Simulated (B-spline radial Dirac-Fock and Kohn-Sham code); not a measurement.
## Binding energies of Fm³⁶⁺

System: the Fm³⁶⁺ ion in the configuration [Kr] 4d10 4f14 5s2 5p2; nuclear rms radius 5.8852 fm (A = 257).

The computed values come from a radial finite-basis atomic code: Dirac-Fock (average of configuration) total-energy differences with a finite nucleus, the Breit interaction including its frequency dependence, and self-energy and vacuum-polarisation corrections. No correlation. Energies are counted from the vacuum level.

All terms are in eV, carry their sign (relaxation lowers the binding energy) and add up to the binding energy; ⟨r⟩ is the mean radius of the orbital in the initial state.

| subshell | −ε (Koopmans) | relaxation | Gaunt | retardation | QED | binding energy | ⟨r⟩ (bohr) |
| --- | --- | --- | --- | --- | --- | --- | --- |
| K | 144234.1 | -94.15 | -714.67 | 69.54 | -346.22 | 143148.6 | 0.012 |
| L1 | 28993.9 | -49.42 | -91.67 | 7.43 | -60.69 | 28799.5 | 0.049 |
| L2 | 28061.6 | -55.82 | -152.81 | 13.37 | -7.51 | 27858.8 | 0.040 |
| L3 | 22205.9 | -48.01 | -92.22 | 23.04 | -8.54 | 22080.2 | 0.051 |
| M1 | 8455.0 | -22.25 | -19.56 | 1.73 | -14.26 | 8400.6 | 0.129 |
| M2 | 8028.6 | -23.99 | -31.83 | 2.29 | -2.22 | 7972.9 | 0.121 |
| M3 | 6633.0 | -20.00 | -18.88 | 4.93 | -2.41 | 6596.6 | 0.141 |
| M4 | 5978.2 | -23.68 | -14.55 | 1.55 | 0.89 | 5942.4 | 0.121 |
| M5 | 5711.4 | -22.41 | -10.51 | 1.68 | 0.26 | 5680.4 | 0.127 |
| N1 | 3110.9 | -5.41 | -5.39 | 0.53 | -3.99 | 3096.7 | 0.277 |
| N2 | 2911.0 | -5.72 | -8.51 | 0.64 | -0.55 | 2896.8 | 0.274 |
| N3 | 2519.9 | -4.18 | -4.81 | 1.36 | -0.63 | 2511.6 | 0.309 |
| N4 | 2207.7 | -4.64 | -3.23 | 0.34 | 0.26 | 2200.4 | 0.302 |
| N5 | 2136.9 | -4.21 | -2.20 | 0.39 | 0.10 | 2131.0 | 0.312 |
| N6 | 1730.0 | -5.19 | -0.88 | 0.03 | 0.26 | 1724.2 | 0.291 |
| N7 | 1710.2 | -4.94 | -0.39 | 0.04 | 0.19 | 1705.1 | 0.296 |
| O1 | 1476.1 | -0.61 | -1.84 | 0.19 | -1.30 | 1472.5 | 0.528 |
| O2,3 | 1307.7 | -0.48 | -2.01 | 0.39 | -0.19 | 1305.4 | 0.588 |

For the deepest level, K (1s), the Breit terms make up -0.451 % of the binding energy, QED -0.242 % and orbital relaxation -0.066 %.

Going to the tabulated ground configuration of the next ion removes an electron from O2,3 (5p), computed at 1305.4 eV. NIST lists 1370 ± 70 eV as the ionisation energy of this species (theoretical), +64.58 eV from the computed value, within the stated uncertainty.
